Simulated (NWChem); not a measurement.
# GaH$_{2}$SCl$_{2}$F; SMILES of its parts S.[F][Ga]([Cl])[Cl]

```xyz
7

Ga     0.1651     0.1881     0.2622
F     -0.3345    -0.1502     1.9381
Cl    -0.2635     2.1533    -0.5072
Cl     1.8987    -0.9197    -0.4190
S     -1.6995    -1.3437    -0.6140
H     -0.7970    -2.3635    -0.7134
H     -1.9187    -1.5878     0.7131
```
Atoms are numbered in this order, from 1.

Results from NWChem. Pople sets run with spherical d functions. Medium grid unless said otherwise, to which SCAN and Minnesota functionals are sensitive. Structure relaxed at the PBE-D3(BJ)/def2-SVP level.

For level RPBE/6-31G*:

- highest occupied level (eV) = -7.44
- orbital gap (eV) = 5.30

How do the values read with level M05-2X/6-31G* instead?


| Quantity | Result |
|---|---|
| highest occupied level (eV) | -10.40 |
| orbital gap (eV) | 10.21 |
